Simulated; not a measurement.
Reactions of `CC[SiH2]Br`.

Program: an electronic-structure code. Geometries: PBE0-D4/def2-TZVP. ΔE: electronic, gas phase. CCSD(T)/CBS adds triple-zeta CCSD(T) − MP2 to the extrapolated MP2 energy (def2 sets, frozen cores). This one scheme is used for every species, atoms too. Functionals use def2-TZVPP. Open shells (•) are unrestricted, without spin–orbit coupling. Spin–orbit coupling would lower the free atoms: a little for C, Si; clearly for Br. def2 core potentials past Kr. For Br, Sn outer-core shells are correlated without core-valence functions, so the limit isn't a true one: a few kJ/mol of doubt a bond, and 10 to 20 or more in all where bonds break to atoms. Scalar relativity is left out up to krypton. Each species was taken in one conformer, which may not be the lowest.

```
                                                         reaction  CCSD(T)/CBS(def2) (kcal/mol)
                    `CC[SiH2]Br` + `CNN` → `CN(C)N` + `C[SiH2]Br`                             ?
                                  `CC[SiH2]Br` → `CC` + `[SiH]Br`                             ?
                           `CC[SiH2]Br` → Br• + 2 C• + 7 H• + Si•                         926.3
                                 `CC[SiH2]Br` → `CCBr` + `[SiH2]`                             ?
                           `CC[SiH2]Br` + H₂O → `CC[SiH2]O` + HBr                           3.3
                        `CC[SiH2]Br` + `BO` → `BO[SiH2]Br` + `CC`                         -21.6
`CC[SiH2]Br` + `O[Si](O)(Cl)Cl` → `CO[Si](O)(Cl)Cl` + `C[SiH2]Br`                           9.9
         `CC[SiH2]Br` + `[SH][SnH3]` → `CC[S][SnH3]` + `[SiH3]Br`                          11.9
                   `CC[SiH2]Br` → `C[SiH2]Br` + `[CH2]` (triplet)                         101.5
                                `CC[SiH2]Br` → `[SiH3]Br` + `C=C`                          35.0
```

(1) Fill in the missing values. (Estimate.)

Largest T1 diagnostic: 0.014, for `[SiH2]`.

Results:

(1) Computed: `CC[SiH2]Br` + `CNN` → `CN(C)N` + `C[SiH2]Br`: -0.1 kcal/mol; `CC[SiH2]Br` → `CC` + `[SiH]Br`: +45.6 kcal/mol; `CC[SiH2]Br` → `CCBr` + `[SiH2]`: +89.6 kcal/mol.

Wall-clock times of runs on species here (2 to 12 atoms): PBE0-D4/def2-TZVPP single point (20 runs), 0.2 to 3.6 s each on 2 to 4 threads, plus one NVIDIA H100 GPU for one of the runs; CCSD(T)/def2-TZVPP single point (20 runs), 0.3 s to 4.3 min each on 2 to 4 threads, plus one NVIDIA H100 GPU for 2 of the runs; PBE0-D4/def2-TZVP relaxation (20 runs), 0.8 to 35 s each on 2 to 4 threads, plus one NVIDIA H100 GPU for 2 of the runs; PBE0-D4/def2-TZVP vibrational analysis (17 runs), 0.8 s to 1.9 min each on 2 to 4 threads. They ran on various AMD EPYC, Arm Neoverse and Intel Xeon processors (where recorded). Some hosts and some GPUs were shared, so the times are rough. The program was a development build.
